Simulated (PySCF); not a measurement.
Geometry:
```csv
atom,x (Å),y (Å),z (Å)
C1,3.201,-0.715,0.427
N2,2.064,-0.319,0.803
Si3,0.689,-0.136,-0.270
C4,-0.830,-0.988,0.459
C5,-2.045,-0.060,0.229
Si6,-1.390,1.718,0.266
O7,0.187,1.459,-0.259
H8,4.031,-0.816,1.153
H9,3.461,-0.984,-0.621
H10,1.057,-0.542,-1.665
H11,-1.000,-2.005,0.071
H12,-0.625,-1.094,1.539
H13,-2.474,-0.233,-0.773
H14,-2.856,-0.248,0.951
H15,-2.098,2.640,-0.668
H16,-1.390,2.318,1.635
```

Geometry: PBE0-D3(BJ)/def2-SVP; GIAO absolute shieldings from PySCF 2.14, gas phase, non-relativistic, averaged over equivalent atoms.

At PBE0/pcSseg-1 (178 basis functions, 60 s wall time on 1 thread of an Arm Neoverse N1, shared host):
```
atoms  σ (ppm)
   C1      6.9
   C4    175.2
   C5    175.8
   N2   -167.9
  Si3    339.4
  Si6    351.4
   O7    272.1
   H9    22.62
   H8    22.63
  H15    26.15
  H16    26.17
  H10    26.36
  H14    30.15
  H12    30.22
  H11    30.25
  H13    30.25
```

Problem. What do these become at WP04/pcSseg-1?

Solution. 
```tsv
atoms	σ at WP04/pcSseg-1	change
C1	-0.8	-7.7
C4	161.7	-13.5
C5	161.8	-14.0
N2	-163.3	+4.6
Si3	342.4	+3.0
Si6	349.0	-2.4
O7	271.9	-0.2
H9	23.35	+0.73
H8	23.39	+0.76
H15	27.23	+1.08
H16	27.23	+1.06
H10	27.29	+0.93
H14	30.56	+0.41
H12	30.57	+0.35
H11	30.65	+0.40
H13	30.70	+0.45
```

The largest change is at C5 (sp3 CH2 bonded to Si). Cost: 178 basis functions, 43 s wall time on 1 thread of an Arm Neoverse N1, shared host. The order of the carbon signals is the same at both levels.
